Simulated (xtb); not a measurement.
H₆BP, charge -1, doublet, at a GFN2-xTB geometry (a state made from the parent by changing its charge; the spin is typed, not shown lowest). Base run: xtb with GFN2-xTB.

The xtb input:
```
$ xtb mol.xyz --gfn 2 --chrg -1 --uhf 1 --json

# file mol.xyz
8

B      0.35909216     1.09257942     0.70970848
H      1.49703076     1.00453310     1.10338850
H      0.22457171     2.01491813    -0.05794338
H     -0.42616556     1.12852138     1.62641707
P     -0.08671258    -0.51571334    -0.30530131
H      0.26564299    -0.11885667    -1.73906866
H     -1.41769812    -0.31239072    -0.67780275
H     -0.63815387    -1.44392229     0.77598649
```

Each row names what was changed in the base input (with any setting that the change needs).

```json
[
 {"change": "base", "ΔE vs base (mEh)": "0.000", "SCF cycles": "12"},
 {"change": "acc = 1000", "ΔE vs base (mEh)": "0.002", "SCF cycles": "7"},
 {"change": "acc = 0.1", "ΔE vs base (mEh)": "0.000", "SCF cycles": "14"},
 {"change": "etemp = 5000", "ΔE vs base (mEh)": "-3.715", "SCF cycles": "13"}
]
```
